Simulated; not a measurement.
Bond length: PBE against PBE0 for 12 species with C–H bonds (Å; each level at its own relaxed geometries; where no basis is named, def2-TZVP; DFT functionals carry a dispersion term only where D3 is named).

```
species                                                  quantity    PBE
--------------------------------------------------  -------------  -----
C2H9NSi (SMILES C[SiH2]CN), singlet                 mean C–H bond  1.103
C2H10OSi2 (SMILES C[SiH2]C[SiH2]O), singlet         mean C–H bond  1.101
C3H12Si2 (SMILES CC(C)([SiH3])[SiH3]), singlet      mean C–H bond  1.102
C2H9NSi2, CC[Si@H]1N[SiH2]1 (C1), singlet           mean C–H bond  1.101
GeF(CH3)3, singlet                                  mean C–H bond  1.098
CH4Cl2Si (SMILES [SiH3]C(Cl)Cl), singlet            mean C–H bond  1.096
C3H10Al2 (SMILES [AlH2][CH2]C[CH2][AlH2]), singlet  mean C–H bond  1.107
CH9NSi2 (SMILES CN[SiH2][SiH3]), singlet            mean C–H bond  1.103
CH6Si3, C1[Si][SiH2][SiH2]1 (C1), singlet           mean C–H bond  1.102
C2H11NSi2 (SMILES C[SiH2][SiH2]CN), singlet         mean C–H bond  1.102
C2H9FSi2 (SMILES C[Si@H]([SiH3])CF), singlet        mean C–H bond  1.101
C3H6Ge (SMILES C#C[CH2][GeH3]), singlet             mean C–H bond  1.091
```

Task: Predict the sign and size of the difference between PBE and PBE0 for these rows.

Result: Over these rows PBE lies above PBE0 in 12 and below it in 0. Mean signed difference +0.007 Å (median +0.007), mean absolute 0.007 Å. Range: +0.006 (CH6Si3, C1[Si][SiH2][SiH2]1 (C1), singlet) to +0.008 (CH4Cl2Si (SMILES [SiH3]C(Cl)Cl), singlet); nearest: CH6Si3, C1[Si][SiH2][SiH2]1 (C1), singlet.

| species | quantity | PBE | PBE0 | PBE − PBE0 |
|---|---|---|---|---|
| CH6Si3, C1[Si][SiH2][SiH2]1 (C1), singlet | mean C–H bond | 1.102 | 1.096 | +0.006 |
| C2H9NSi (SMILES C[SiH2]CN), singlet | mean C–H bond | 1.103 | 1.095 | +0.007 |
| C2H10OSi2 (SMILES C[SiH2]C[SiH2]O), singlet | mean C–H bond | 1.101 | 1.094 | +0.007 |
| C3H12Si2 (SMILES CC(C)([SiH3])[SiH3]), singlet | mean C–H bond | 1.102 | 1.095 | +0.007 |
| C2H9NSi2, CC[Si@H]1N[SiH2]1 (C1), singlet | mean C–H bond | 1.101 | 1.094 | +0.007 |
| GeF(CH3)3, singlet | mean C–H bond | 1.098 | 1.091 | +0.007 |
| C2H11NSi2 (SMILES C[SiH2][SiH2]CN), singlet | mean C–H bond | 1.102 | 1.095 | +0.007 |
| C2H9FSi2 (SMILES C[Si@H]([SiH3])CF), singlet | mean C–H bond | 1.101 | 1.094 | +0.007 |
| C3H6Ge (SMILES C#C[CH2][GeH3]), singlet | mean C–H bond | 1.091 | 1.083 | +0.007 |
| CH4Cl2Si (SMILES [SiH3]C(Cl)Cl), singlet | mean C–H bond | 1.096 | 1.088 | +0.008 |
| C3H10Al2 (SMILES [AlH2][CH2]C[CH2][AlH2]), singlet | mean C–H bond | 1.107 | 1.099 | +0.008 |
| CH9NSi2 (SMILES CN[SiH2][SiH3]), singlet | mean C–H bond | 1.103 | 1.095 | +0.008 |

PBE0 is itself an approximate functional, so these are differences between two approximations. How the rows were picked: each rests on the lowest structure that PBE0 found for a species, here main-group singlets alone whose bonds of this kind lie within 0.06 Å of each other, and only if it has the bonds drawn (isomer and cluster sets apart). 211 such values of this class stand on points that pass the checks (modes over 15 cm⁻¹, clear bonding, no singlet with degenerate open orbitals and, where defined, T1 under 0.022 for singlets or 0.03 for open shells and <S²> within 0.1 of the pure value); species with a large T1 in CCSD(T) are not taken. For 206 of them PBE reaches like points (same bonds, angles within 12°, torsions within 30°, angle sums at three-coordinate atoms within 8°) that pass too; the other 5 are left out, so the spread may be understated. These 12, one a species, are a random draw from those not tabulated elsewhere. Differences are taken before rounding.
